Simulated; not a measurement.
Gas-phase electronic energies from the program, PBE0-D4/def2-TZVP geometries. CCSD(T)/CBS adds triple-zeta CCSD(T) − MP2 to the extrapolated MP2 energy (def2 sets, frozen cores). DFT in def2-TZVPP. B3LYP here is the variant with VWN-RPA as its local correlation; programs differ in this. For Ge outer-core shells are correlated without core-valence functions, which leaves a few kJ/mol of doubt a bond. Scalar relativity is left out up to krypton. Each species was taken in one conformer, which may not be the lowest.

`CB(C)BN` + `C=[C]([SiH3])[GeH3]` → `C=C([SiH3])BN` + `C[B](C)[GeH3]`  (redistribution)

| species | B3LYP energy (Eh) |
| --- | --- |
| `CB(C)BN` | -186.20747 |
| `C=[C]([SiH3])[GeH3]` | -2447.59609 |
| `C=C([SiH3])BN` | -450.24855 |
| `C[B](C)[GeH3]` | -2183.57387 |

Work out ΔE.

ΔE = (-450.24855) + (-2183.57387) − (-186.20747) − (-2447.59609) = -0.01886 Eh = -0.51 eV. CCSD(T)/CBS gives -0.51 eV.

Largest T1 diagnostic among the species: 0.013.

Wall times of runs on species here: PBE0-D4/def2-TZVP vibrational analysis (2 runs), 2.8 to 3.3 min each. They ran on 4 threads of Arm Neoverse V1 (where recorded). Some shared hosts; development build.
